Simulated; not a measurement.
Values are calculated unless marked as measured or tabulated.
No2+, 100 electrons, occupied as [Hg] 5f14 6p5.75 7p0.25 (fractional occupations, a model configuration).

Code: a radial shooting solver on a logarithmic mesh with Libxc functionals. Model: Dirac Kohn-Sham, revPBE, spin-unpolarised, spherical densities, point nucleus; open shells fill j = l - 1/2 first.

Energy parts (Ry):
total: -73623.6611
kinetic: 97076.2709
electron-nucleus: -196451.1436
Hartree: 26920.3312
exchange-correlation: -1169.1196

Orbitals (lengths in bohr, moments of r in powers of bohr):
| orbital | occ. | eigenvalue (Ry) | <r> |
|---|---|---|---|
| 1s1/2 | 2 | -11026.19 | 0.01157 |
| 2s1/2 | 2 | -2145.660 | 0.04770 |
| 2p1/2 | 2 | -2073.810 | 0.03802 |
| 2p3/2 | 4 | -1596.095 | 0.04974 |
| 3s1/2 | 2 | -559.2492 | 0.1251 |
| 3p1/2 | 2 | -526.9621 | 0.1168 |
| 3p3/2 | 4 | -413.9167 | 0.1377 |
| 3d3/2 | 4 | -365.7042 | 0.1180 |
| 3d5/2 | 6 | -344.3930 | 0.1240 |
| 4s1/2 | 2 | -151.2799 | 0.2695 |
| 4p1/2 | 2 | -136.3761 | 0.2665 |
| 4p3/2 | 4 | -105.4155 | 0.3060 |
| 4d3/2 | 4 | -82.66421 | 0.2991 |
| 4d5/2 | 6 | -77.24922 | 0.3103 |
| 4f5/2 | 6 | -47.26848 | 0.2921 |
| 4f7/2 | 8 | -45.74657 | 0.2974 |
| 5s1/2 | 2 | -35.81491 | 0.5455 |
| 5p1/2 | 2 | -29.62601 | 0.5612 |
| 5p3/2 | 4 | -21.48363 | 0.6440 |
| 5d3/2 | 4 | -12.62773 | 0.7011 |
| 5d5/2 | 6 | -11.43743 | 0.7292 |
| 6s1/2 | 2 | -5.88554 | 1.205 |
| 6p1/2 | 2 | -4.04443 | 1.342 |
| 6p3/2 | 3.75 | -2.81187 | 1.624 |
| 5f5/2 | 6 | -1.71153 | 1.026 |
| 5f7/2 | 8 | -1.53891 | 1.066 |
| 7p1/2 | 0.25 | -0.89388 | 3.792 |
| 7p3/2 | 0 | -0.76226 | 4.397 |

The highest occupied level is 7p1/2 at -12.162 eV. Summed over all electrons, <r^2> = 54.21 bohr^2, which gives a Langevin (diamagnetic) susceptibility term of -42.9 x 10^-6 cm^3/mol. The density falls to 0.001 e/bohr^3 at r = 3.66 bohr.

The run behind this needed 0.39 s (wall time) on one thread of Intel Xeon Platinum 8259CL. The host was shared with other jobs, which can slow a run.
